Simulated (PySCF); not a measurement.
Gas-phase equilibrium of 1 mol NH₃, 0.18 mol H₂ at 1800 K and 0.133 bar, among 8 species (NH, N₂, H, H₂, N₂H₂, N, NH₃, NH₂). Only gases are allowed; each row takes one source of thermochemistry for all species, and Cantera finds the minimum.

Method: PySCF energies plus ideal-gas RRHO corrections (1 bar). 'Table' is the NASA 1993 thermochemical table (part measured, part estimated). † marks an energy on the PBE0/def2-TZVP geometry and frequencies; other levels use their own. MP2 and CCSD(T) freeze the core. 6-31G* has spherical d functions here. Open shells (unrestricted) among the columns below: NH (multiplicity 3), H (multiplicity 2), N (multiplicity 4); the rest are closed-shell singlets. MP2 isn't extrapolated to the basis-set limit. CCSD(T) isn't extrapolated to the basis-set limit. The harmonic model lacks anharmonicity and excited electronic states, which grow with temperature; levels with a mode under 35 cm⁻¹ are left out. The table's entry may be an old estimate for NH (not checked at source).

Molecules larger than those listed are left out. Table species left out: N2H4.

With table thermochemistry: H₂ 0.77, N₂ 0.23, H 0.00086, N 4.8e-11, NH 2.0e-10, NH₃ 1.3e-6.

Task: How far does the composition move with the other sources (CCSD(T)/def2-TZVPP†, HF/6-31G*, MP2/def2-SVP†, PBE0/def2-QZVP†, PBE0/def2-SVP†, PBE0/def2-TZVP)?

Result: 
```tsv
thermochemistry	x H₂	x N₂	x H	x N	x NH	x NH₃
table	0.77	0.23	0.00086	4.8e-11	2.0e-10	1.3e-6
CCSD(T)/def2-TZVPP†	0.77	0.23	0.0011	2.7e-10	4.2e-10	7.8e-7
HF/6-31G*	0.73	0.22	0.045	0.0010	7.6e-6	1.4e-7
MP2/def2-SVP†	0.77	0.23	0.0043	2.0e-10	1.1e-10	2.3e-7
PBE0/def2-QZVP†	0.77	0.23	0.0018	7.8e-11	1.0e-9	6.3e-6
PBE0/def2-SVP†	0.77	0.23	0.0025	9.3e-11	8.9e-10	3.5e-6
PBE0/def2-TZVP	0.77	0.23	0.0019	8.1e-11	8.8e-10	3.5e-6
```
The most sensitive of these is N: it spans a factor of 10^7.3 over these rows; at this temperature one factor of ten is RT ln 10 = 34 kJ/mol.
